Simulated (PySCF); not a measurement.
Isomers of C6H11FOSi, mass 146.056 u with the commonest isotopes. Computed with PBE0/pcSseg-1 in PySCF (dipole) on a GFN2-xTB geometry, gas phase. One conformer each, none proved a minimum here; rigid rotors.

Question: Order these by rotational constant B, largest first.
A. `[CH2:1]=[C:2]([CH3:3])[SiH2:4][C@H:5]([F:6])[C:7]([CH3:8])=[O:9]` with C1–C2–Si4–C5 101°, C2–Si4–C5–F6 60°, Si4–C5–C7–C8 105°
B. `[CH3:1][CH2:2][C:3]1=[C:4]([F:5])[Si@H:6]([O:7][CH3:8])[CH2:9]1` with C1–C2–C3–C4 107°, C4–Si6–O7–C8 93°
C. `[CH3:1][C:2]#[C:3][C@:4]([F:5])([CH2:6][CH3:7])[SiH2:8][OH:9]` with C3–C4–C6–C7 56°, C3–C4–Si8–O9 -62°, C4–Si8–O9–H -34°
D. `[CH2:1]=[CH:2][CH2:3][C@@H:4]1[CH2:5][CH2:6][O:7][Si@H:8]1[F:9]` with C1–C2–C3–C4 122°, C2–C3–C4–C5 -179°, C3–C4–C5–C6 -160°, C4–C5–C6–O7 36°, C5–C6–O7–Si8 -20°, C6–O7–Si8–F9 -119°
E. `[CH2:1]=[C:2]([CH3:3])[C@@H:4]1[CH2:5][CH2:6][O:7][Si@H:8]1[F:9]` with C1–C2–C4–C5 3°, C2–C4–C5–C6 -164°, C4–C5–C6–O7 38°, C5–C6–O7–Si8 -19°, C6–O7–Si8–F9 -121°
F. `[CH2:1]=[C:2]([CH3:3])[CH2:4][SiH2:5][O:6]/[CH:7]=[CH:8]/[F:9]` with C1–C2–C4–Si5 -103°, C2–C4–Si5–O6 173°, C4–Si5–O6–C7 179°, Si5–O6–C7–C8 1°

Answer: E (1174 MHz), C (1080 MHz), A (1011 MHz), D (943.4 MHz), B (769.7 MHz), F (448.8 MHz).

Question: Order these by rotational constant C, smallest first.
A. `[CH2:1]=[C:2]([CH3:3])[CH2:4][SiH2:5][O:6]/[CH:7]=[CH:8]/[F:9]` with C1–C2–C4–Si5 -103°, C2–C4–Si5–O6 173°, C4–Si5–O6–C7 179°, Si5–O6–C7–C8 1°
B. `[CH3:1][CH2:2][C:3]1=[C:4]([F:5])[Si@H:6]([O:7][CH3:8])[CH2:9]1` with C1–C2–C3–C4 107°, C4–Si6–O7–C8 93°
C. `[CH2:1]=[C:2]([CH3:3])[C@@H:4]1[CH2:5][CH2:6][O:7][Si@H:8]1[F:9]` with C1–C2–C4–C5 3°, C2–C4–C5–C6 -164°, C4–C5–C6–O7 38°, C5–C6–O7–Si8 -19°, C6–O7–Si8–F9 -121°
D. `[CH3:1][C@@H:2]1[CH2:3][CH2:4][C@@:5]1([SiH3:6])[C:7](=[O:8])[F:9]` with C4–C5–C7–O8 -28°, C1–C2–C3–C4 -134°, C2–C3–C4–C5 12°, C3–C4–C5–Si6 108°, C1–C2–C5–C4 133°
E. `[CH2:1]=[C:2]([CH3:3])[SiH2:4][C@H:5]([F:6])[C:7]([CH3:8])=[O:9]` with C1–C2–Si4–C5 101°, C2–Si4–C5–F6 60°, Si4–C5–C7–C8 105°
F. `[CH3:1][C:2]#[C:3][C@:4]([F:5])([CH2:6][CH3:7])[SiH2:8][OH:9]` with C3–C4–C6–C7 56°, C3–C4–Si8–O9 -62°, C4–Si8–O9–H -34°

Answer: A (438.8 MHz), B (682.9 MHz), F (718.6 MHz), C (803.6 MHz), E (955.7 MHz), D (1121 MHz).

Question: Order these by rotational constant A, smallest first.
A. `[CH2:1]=[CH:2][CH2:3][C@@H:4]1[CH2:5][CH2:6][O:7][Si@H:8]1[F:9]` with C1–C2–C3–C4 122°, C2–C3–C4–C5 -179°, C3–C4–C5–C6 -160°, C4–C5–C6–O7 36°, C5–C6–O7–Si8 -20°, C6–O7–Si8–F9 -119°
B. `[CH:1]#[C:2][C@@:3]([F:4])([CH2:5][CH2:6][CH3:7])[SiH2:8][OH:9]` with C2–C3–C5–C6 -59°, C3–C5–C6–C7 180°, C2–C3–Si8–O9 169°, C3–Si8–O9–H -47°
C. `[CH3:1][C@@H:2]1[CH2:3][CH2:4][C@@:5]1([SiH3:6])[C:7](=[O:8])[F:9]` with C4–C5–C7–O8 -28°, C1–C2–C3–C4 -134°, C2–C3–C4–C5 12°, C3–C4–C5–Si6 108°, C1–C2–C5–C4 133°
D. `[CH3:1][CH2:2][C:3]1=[C:4]([F:5])[Si@H:6]([O:7][CH3:8])[CH2:9]1` with C1–C2–C3–C4 107°, C4–Si6–O7–C8 93°
E. `[CH3:1][C:2]#[C:3][C@:4]([F:5])([CH2:6][CH3:7])[SiH2:8][OH:9]` with C3–C4–C6–C7 56°, C3–C4–Si8–O9 -62°, C4–Si8–O9–H -34°
F. `[CH2:1]=[C:2]([CH3:3])[SiH2:4][C@H:5]([F:6])[C:7]([CH3:8])=[O:9]` with C1–C2–Si4–C5 101°, C2–Si4–C5–F6 60°, Si4–C5–C7–C8 105°
G. `[CH2:1]=[C:2]([CH3:3])[CH2:4][SiH2:5][O:6]/[CH:7]=[CH:8]/[F:9]` with C1–C2–C4–Si5 -103°, C2–C4–Si5–O6 173°, C4–Si5–O6–C7 179°, Si5–O6–C7–C8 1°
H. `[CH2:1]=[C:2]([CH3:3])[C@@H:4]1[CH2:5][CH2:6][O:7][Si@H:8]1[F:9]` with C1–C2–C4–C5 3°, C2–C4–C5–C6 -164°, C4–C5–C6–O7 38°, C5–C6–O7–Si8 -19°, C6–O7–Si8–F9 -121°

Answer: E (1367 MHz), C (1622 MHz), B (1674 MHz), F (1714 MHz), H (1947 MHz), A (2180 MHz), D (2331 MHz), G (4725 MHz).

```tsv
SMILES	point group	Ia (u·Å²)	Ib (u·Å²)	Ic (u·Å²)	κ	μa (D)	μb (D)	μc (D)
CCC1=C(F)[Si@H](OC)C1	C1	216.84	656.63	740.07	-0.89	1.10	0.93	0.14
CC#C[C@](F)(CC)[SiH2]O	C1	369.69	468.16	703.30	0.11	1.63	0.04	0.74
C=C(C)[C@@H]1CCO[Si@H]1F	C1	259.58	430.48	628.89	-0.35	1.58	1.58	0.24
C=C(C)[SiH2][C@H](F)C(C)=O	C1	294.89	499.63	528.80	-0.85	1.71	0.71	0.89
C=CC[C@@H]1CCO[Si@H]1F	C1	231.87	535.68	711.26	-0.68	1.00	2.61	0.24
C[C@@H]1CC[C@@]1([SiH3])C(=O)F	C1	311.49	428.71	450.75	-0.77	3.45	0.54	0.29
C=C(C)C[SiH2]O/C=C/F	C1	106.97	1126.05	1151.84	-1.00	1.75	0.49	0.17
C#C[C@@](F)(CCC)[SiH2]O	C1	301.83	540.73	705.50	-0.54	0.66	0.28	0.52
```

Time and hardware: 8 timed runs behind this (PBE0/pcSseg-1 NMR shielding; inputs of 20 atoms) took 53 to 82 s of wall time each (median 71 s), on one thread of various Arm Neoverse processors. The hosts were shared, so the times are rough.
